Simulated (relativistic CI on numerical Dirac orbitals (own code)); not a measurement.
Calculated at this level of theory: Dirac-Coulomb-Breit CI, separate exchange-only KLI orbitals for each configuration, a model potential for QED, valence Slater integrals scaled by 0.85, P86 correlation estimate, and configurations built on the next ion tied to the tabulated ionisation energy (semi-empirical) (own radial code, finite nucleus).

Configuration list (outside the closed core [Rn]): 7s2, 7s.6d, 6d2, 7s.7p, 6d.7p, 7s.5f, 7s.7d, 7s.8s, 7s.8p, 7s.8d, 7s.9s, 7s.7f, 7s.8f, 7p2, 5f.6d, 5f2, 6d.7d, 5f.7p, 6d.6f, 7d2, 5g.6d, 6f2, 7s.6f, 5f.7d. Levels of other configurations are missing.

Configurations that consist of the next ion and one excited electron were tied to the tabulated ionisation energy; Rydberg ones are usually within 1,000 to 3,000 cm⁻¹ and the lowest ones within about 6,000 (9,000 in d shells), while levels on excited terms of the next ion carry the error of that term, and the other configurations can be misplaced by 10,000 cm⁻¹ or more. Rates follow the energies as ν³ (E1, M1) or ν⁵ (E2), so rates, branching and lifetimes can be off by large factors. The fine structure of a lone outer electron comes out too small, for d and f at times inverted, and misplaced configurations move strength between like terms. 20 of the 24 excited levels that our extract of the measured tables holds in this range could be paired (the sources list more); they are missed by 1579 cm⁻¹ on average and 9194 at most, and levels without a partner can miss by more.

Outline of the computed level scheme of Ac II. Lowest level of each configuration: 7s2 1S_0 at 0.0000 eV; 7s.6d 3D_1 at 0.6439 eV; 6d2 3F_2 at 1.5590 eV; 7s.7p 3P°_0 at 2.4423 eV; 6d.7p 3F°_2 at 3.1666 eV; 7s.5f 3F°_2 at 4.9865 eV; 5f.6d 3H°_4 at 5.3521 eV; 7s.8s 3S_1 at 6.3772 eV; 7p2 3P_0 at 6.4997 eV.

Some strong electric-dipole decays among the lowest 45 levels: 7s.7p 3P°_2 → 7s.6d 3D_3 (2.7e+07 s⁻¹); 7s.7p 3P°_0 → 7s.6d 3D_1 (2.5e+07 s⁻¹); 7s.7p 3P°_2 → 7s.6d 3D_2 (1.6e+07 s⁻¹); 7s.7p 3P°_1 → 7s2 1S_0 (1.5e+07 s⁻¹); 7s.7p 3P°_1 → 7s.6d 3D_2 (1.5e+07 s⁻¹); 7s.7p 3P°_1 → 7s.6d 3D_1 (9.3e+06 s⁻¹); 7s.7p 3P°_2 → 7s.6d 1D_2 (1.7e+06 s⁻¹).

Rates of lines that live on the mixing of spin multiplicities can be off by large factors.

LS names give the leading component of a level, which can be under half, so a name can repeat, a term be missing and a line seem to break the LS rules.

Cost: the calculation behind this needed 8.1 s of wall time on one thread (processor not recorded).
